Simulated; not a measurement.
Consider the formal exchange of groups at a B–S bond: `BSB(O)Cl` + `C=COC=C` → `C=COB(O)Cl` + `BSC=C`.

Program: an electronic-structure code. Geometries: PBE0-D4/def2-TZVP. ΔE: electronic, gas phase. CCSD(T)/CBS is the MP2 limit (def2-TZVPP, def2-QZVPP) plus CCSD(T) − MP2 in def2-TZVPP, frozen cores. DFT in def2-TZVPP. B3LYP here is the variant with VWN-RPA as its local correlation; programs differ in this. Each species was taken in one conformer, which may not be the lowest.

```
             level  ΔE (eV)
               PBE    -1.01
            r2SCAN    -1.06
             B3LYP    -1.11
    MP2/def2-TZVPP    -1.09
SCS-MP2/def2-TZVPP    -1.11
     HF/def2-QZVPP    -1.19
      HF/CBS(def2)    -1.19
    CCSD/CBS(def2)    -1.13
```

Problem. What does CCSD(T)/CBS give? (Estimate.)

Solution. The program gave: -1.10 eV. The listed levels differ from it by 0.09, 0.04, -0.01, 0.01, -0.01, -0.09, -0.09, -0.03 eV.

Largest T1 diagnostic among the species: 0.014.

From PBE to PBE0 (25 % exact exchange), in def2-TZVPP and without D4, ΔE moves by −0.04 eV. In def2-TZVPP, CCSD(T) changes the Hartree–Fock value by +0.09 eV (the triples alone add +0.02 eV) and MP2 changes it by +0.09 eV.

CCSD(T)/CBS has its own doubt, a few kJ/mol and more with outer-core shells, so smaller differences from it don't rank the levels.

Wall times of runs on species here (8 to 11 atoms): PBE0-D4/def2-TZVPP single point (4 runs), 1.1 to 3.1 s each; PBE0-D4/def2-TZVP vibrational analysis (3 runs), 62 s to 2.1 min each. They ran on 2 to 4 threads of various AMD EPYC, Arm Neoverse and Intel Xeon processors. The hosts were shared with other jobs. The program was a development build.
